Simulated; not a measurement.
Reactions of CH8O2SSi2 (`CO[SiH2]S[SiH2]O`).

Calculated with an electronic-structure code (gas phase, PBE0-D4/def2-TZVP geometries, no zero-point term in ΔE). CBS: MP2 limit from def2 TZ/QZ plus the TZ coupled-cluster correction, frozen cores. This one scheme is used for every species. DFT in def2-TZVPP. Elements past krypton have def2 core potentials. For Ga, Ge, W outer-core shells are correlated without core-valence functions, which leaves a few kJ/mol of doubt a bond. Scalar relativity is left out up to krypton. One conformer a species, not always the lowest.

```json
{"reaction": "`CO[SiH2]S[SiH2]O` → `O[SiH]` + `CO[SiH2]S`", "CCSD(T)/CBS(def2) (kcal/mol)": "65.6"}
{"reaction": "`CO[SiH2]S[SiH2]O` + `COCF` → `O[SiH2]S[SiH3]` + `COC(F)OC`", "CCSD(T)/CBS(def2) (kcal/mol)": "?"}
{"reaction": "`CO[SiH2]S[SiH2]O` + `CO[Si](O)(O)O` → `CO[SiH2]OC` + `O[SiH2]S[Si](O)(O)O`", "CCSD(T)/CBS(def2) (kcal/mol)": "?"}
{"reaction": "`CO[SiH2]S[SiH2]O` + `[CH3][GeH2][SH]` → `O[SiH2][GeH2][SH]` + `CO[SiH2]SC`", "CCSD(T)/CBS(def2) (kcal/mol)": "29.1"}
{"reaction": "`CO[SiH2]S[SiH2]O` + SiH₄ → `O[SiH2]S[SiH2][SiH3]` + CH₃OH", "CCSD(T)/CBS(def2) (kcal/mol)": "26.2"}
{"reaction": "`CO[SiH2]S[SiH2]O` + `[NH]=[W](=[NH])([OH])[Cl]` → `CO[SiH2]S[SiH2]Cl` + `[NH]=[W](=[NH])([OH])[OH]`", "CCSD(T)/CBS(def2) (kcal/mol)": "12.1"}
{"reaction": "`CO[SiH2]S[SiH2]O` + `N[SiH2]F` → `CO[SiH2]N[SiH2]F` + `O[SiH2]S`", "CCSD(T)/CBS(def2) (kcal/mol)": "2.7"}
{"reaction": "`CO[SiH2]S[SiH2]O` + `N[CH2][GeH3]` → `CO[SiH2]CN` + `O[SiH2][S][GeH3]`", "CCSD(T)/CBS(def2) (kcal/mol)": "?"}
{"reaction": "`CO[SiH2]S[SiH2]O` + `[OH][GaH][SiH2]F` → `O[SiH2][GaH][OH]` + `CO[SiH2]S[SiH2]F`", "CCSD(T)/CBS(def2) (kcal/mol)": "2.2"}
{"reaction": "`CO[SiH2]S[SiH2]O` + `O[SiH](O)F` → `CO[SiH2]O[SiH](O)F` + `O[SiH2]S`", "CCSD(T)/CBS(def2) (kcal/mol)": "-12.0"}
```

(1) Fill in the missing values. (Estimate.)

Largest T1 diagnostic: 0.020, for `[NH]=[W](=[NH])([OH])[OH]`.

Answers

(1) The calculation gave: `CO[SiH2]S[SiH2]O` + `COCF` → `O[SiH2]S[SiH3]` + `COC(F)OC`: +31.4 kcal/mol; `CO[SiH2]S[SiH2]O` + `CO[Si](O)(O)O` → `CO[SiH2]OC` + `O[SiH2]S[Si](O)(O)O`: +1.7 kcal/mol; `CO[SiH2]S[SiH2]O` + `N[CH2][GeH3]` → `CO[SiH2]CN` + `O[SiH2][S][GeH3]`: +5.1 kcal/mol.

Wall-clock times of runs on species here (4 to 14 atoms): PBE0-D4/def2-TZVPP single point (29 runs), 0.3 to 12 s each on 2 to 4 threads, plus one NVIDIA H100 GPU for 8 of the runs; CCSD(T)/def2-TZVPP single point (29 runs), 1 s to 16 min each on 2 to 4 threads, plus one NVIDIA H100 GPU for 12 of the runs; PBE0-D4/def2-TZVP relaxation (29 runs), 2 s to 2.7 min each on 2 to 4 threads, plus one NVIDIA H100 GPU for 10 of the runs; PBE0-D4/def2-TZVP vibrational analysis (17 runs), 6 s to 3.4 min each on 2 to 4 threads, plus one NVIDIA H100 GPU for 3 of the runs. They ran on various AMD EPYC, Arm Neoverse and Intel Xeon processors (where recorded). Some hosts and some GPUs were shared, and the program was a development build.
